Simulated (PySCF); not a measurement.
## Electric field gradients and quadrupole coupling constants

Compound: CH3AsCuNS (singlet state).
Cartesian coordinates in Å at the PBE0-D3(BJ)/def2-SVP level; atoms count from 1:
```
atom  x, y, z in Å
Cu1   -0.009    0.014   -0.246
As2    0.006   -0.042    2.023
H3    -1.298    0.115    2.766
H4     0.806    0.986    2.784
H5     0.510   -1.270    2.740
N6    -0.014    0.056   -2.060
C7     0.037    0.038   -3.246
S8     0.101    0.018   -4.844
```

Field gradients from the PBE0/pcSseg-1 (pcSseg-2 on Cu) density (PySCF, non-relativistic), principal values in atomic units, ordered |Vxx| ≤ |Vyy| ≤ |Vzz|:

```json
{"atom": "Cu1", "Vxx": "0.4952", "Vyy": "0.4978", "Vzz": "-0.9929"}
{"atom": "As2", "Vxx": "1.0488", "Vyy": "1.0509", "Vzz": "-2.0997"}
{"atom": "N6", "Vxx": "0.0086", "Vyy": "0.0113", "Vzz": "-0.0199"}
{"atom": "S8", "Vxx": "-1.0887", "Vyy": "-1.0900", "Vzz": "2.1787"}
```

Question: Find the asymmetry η = (Vxx − Vyy)/Vzz and the couplings χ = eQV/h (234.96 MHz × Q in barn × V in au), with Q(63Cu) = −0.22 b, Q(75As) = 0.314 b, Q(14N) = 0.02044 b, Q(33S) = −0.0678 b.

Answer: 
```csv
atom,environment,nucleus,η,χzz (MHz),χxx (MHz),χyy (MHz)
Cu1,copper bonded to As and N,63Cu,0.00,51.33,-25.60,-25.73
As2,arsenic bonded to Cu and 3 H,75As,0.00,-154.9,77.4,77.5
N6,nitrogen bonded to C and Cu,14N,0.13,-0.096,0.042,0.054
S8,sulfur bonded to C,33S,0.00,-34.71,17.34,17.36
```

The gradient is axial or nearly so (η below 0.05) at Cu1, As2 and S8. The tensor is traceless: Vxx + Vyy + Vzz = 0.

Question: What is Vzz at As2 in SI units (1 au = 9.71736 × 10²¹ V/m²)?

Answer: -2.0997 au = -20.404 × 10²¹ V/m².

Question: And the gradient at the other heavy atoms, for which no coupling is worked out here?

Answer: 
| atom | environment | Vzz (au) | η |
| --- | --- | --- | --- |
| C7 | carbon bonded to N and S | -0.424 | 0.00 |

Geometry: PBE0-D3(BJ)/def2-SVP; no solvent, vibrations or thermal averaging. The calculation is non-relativistic, for arsenic too. These gradients aren't converged with respect to the basis. Field gradients at transition-metal nuclei can change strongly with the functional.

Run time: the PBE0/pcSseg-1 Cu:pcSseg-2 NMR shielding run behind this (8 atoms in its input) took 38 s (wall time) on one thread of Arm Neoverse V2, with a peak memory of 1.1 GiB. The host was shared with other jobs.
